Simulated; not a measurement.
Values are calculated unless marked as measured or tabulated.
Exchange energies: the exact (Fock) value of the Kohn-Sham orbitals and density-functional approximations, as 100 (|E| - |E exact|)/|E exact|, negative where the magnitude is too small. Species: Rn [Rn]; Pd [Kr] 4d10. Code: a radial shooting solver on a logarithmic mesh with Libxc functionals. Model: non-relativistic Kohn-Sham, exchange-only B88, spin-polarised, spherical densities, point nucleus. Every spin shell is full or empty, so the densities are truly spherical. Functionals are evaluated on that one density, not self-consistently.

| functional | Rn | Pd |
|---|---|---|
| exact (hartree) | -387.315 | -138.892 |
| LDA | -3.72 | -4.95 |
| B88 | +0.02 | +0.10 |
| PW86 | -0.45 | -0.07 |
| AM05 | -3.54 | -4.59 |
| SOGGA | -1.79 | -2.27 |
| B86b | -0.04 | +0.08 |
| EV93 | -0.58 | -0.17 |
| MS2 | -0.70 | -0.50 |
| MVS | +0.04 | +0.11 |

Of two timed runs behind this, the shorter took 0.23 s of wall time and the longer 0.31 s, on one thread (processor not recorded).
